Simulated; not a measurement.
Q: The mean radii <r> (bohr) of the occupied orbitals of an atom or ion are listed with their occupations. Method: Dirac Kohn-Sham, PBEsol, spin-unpolarised, spherical densities, point nucleus; computed with a radial shooting solver on a logarithmic mesh with Libxc functionals.

orbital  occ.      <r>
1s1/2       2  0.01278
2s1/2       2  0.05283
2p1/2       2  0.04254
2p3/2       4  0.05334
3s1/2       2   0.1379
3p1/2       2   0.1292
3p3/2       4   0.1486
3d3/2       4   0.1278
3d5/2       6   0.1334
4s1/2       2   0.2985
4p1/2       2   0.2962
4p3/2       4   0.3338
4d3/2       4   0.3288
4d5/2       6   0.3398
4f5/2       6   0.3251
4f7/2       8   0.3304
5s1/2       2   0.6135
5p1/2       2   0.6351
5p3/2       4   0.7152
5d3/2       4   0.7902
5d5/2       6   0.8180
6s1/2       2    1.344
6p1/2       2    1.490
6p3/2       4    1.721
5f5/2       6    1.193
5f7/2       1    1.226
7f5/2       1    10.14

Name the element and its charge. Open shells, if any, fill j = l - 1/2 first.

A: Z = 96, curium, charge +2: Cm2+ in [Rn] 5f7 7f1. The 1s radius gives Z: for a bare nucleus <r> = (2 gamma + 1)/(2Z) with gamma = sqrt(1 - (Z/c)^2), 0.01264 bohr for Z = 96, and screening makes it slightly larger (0.01278 here). The occupations add up to 94, and the charge is Z minus that.

Time and hardware: the run behind this took 0.24 s on one thread of Arm Neoverse V2. The host was shared with other jobs, which can slow a run.
